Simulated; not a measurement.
The numbers below are computed, except where a source is named.
Species: Tc2+. Configuration: [Kr] 4d5. Code: a radial shooting solver on a logarithmic mesh with Libxc functionals. Model: scalar-relativistic Kohn-Sham, SCAN, spin-unpolarised, spherical densities, finite nucleus; meta-GGA in the generalised Kohn-Sham scheme; Fermi nuclear charge, rms radius 4.4112 fm.

Radial electron density D(r) = 4 pi r^2 rho(r):

r (bohr),D(r) (e/bohr)
0.00117,1.199
0.001561,2.004
0.002098,3.357
0.002798,5.461
0.003732,8.706
0.005018,13.67
0.006693,20.46
0.008927,29.19
0.012,39.40
0.01601,48.54
0.02135,54.00
0.02848,53.55
0.03828,48.61
0.05106,46.45
0.0681,53.52
0.09156,65.47
0.1221,65.63
0.1629,51.01
0.219,42.88
0.2921,50.58
0.3896,48.23
0.5238,26.77
0.6986,13.18
0.9317,12.76
1.253,10.76
1.671,5.424
2.228,1.855
2.996,0.4372
3.996,0.06478
5.33,0.004278

D(r) has 4 maxima, at r = 0.0241, 0.107, 0.329, 0.985 bohr, and minima at 0.0483, 0.212, 0.788 bohr, inside which lie 2.03, 11.08, 29.11 electrons.

Run time: the run behind this took 0.11 s of wall time on one thread (processor not recorded).
